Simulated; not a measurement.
The numbers below are computed, except where a source is named.
Question: Mean orbital radii <r> (bohr) of neutral nobelium, [Rn] 5f14 7s2, of relativity; Dirac values are averaged over j with weights 2j + 1. Spin-unpolarised spherical Kohn-Sham, PBE, point nucleus unless stated (finite: rms radius 5.8989 fm), a radial shooting solver on a logarithmic mesh with Libxc functionals. A level marked "c x" has the speed of light scaled by that factor.

| shell | non-rel. |
|---|---|
| 3d | 0.1245 |
| 4s | 0.3196 |
| 4p | 0.3173 |
| 4d | 0.3100 |
| 4f | 0.2905 |
| 5s | 0.6426 |
| 5p | 0.6641 |
| 5d | 0.7213 |
| 6s | 1.486 |
| 6p | 1.691 |
| 5f | 0.9713 |
| 7s | 4.564 |

Give the values at the level "Dirac".

Answer: 
shell   Dirac  change of magnitude (%)
3d     0.1216                    -2.31
4s     0.2695                   -15.65
4p     0.2928                    -7.71
4d     0.3058                    -1.35
4f     0.2951                    +1.59
5s     0.5454                   -15.13
5p     0.6163                    -7.20
5d     0.7177                    -0.50
6s      1.207                   -18.79
6p      1.553                    -8.12
5f      1.067                    +9.88
7s      3.759                   -17.64

Of two timed runs behind this, the shorter needed 0.11 s of wall time and the longer 0.19 s, on one thread (processor not recorded).
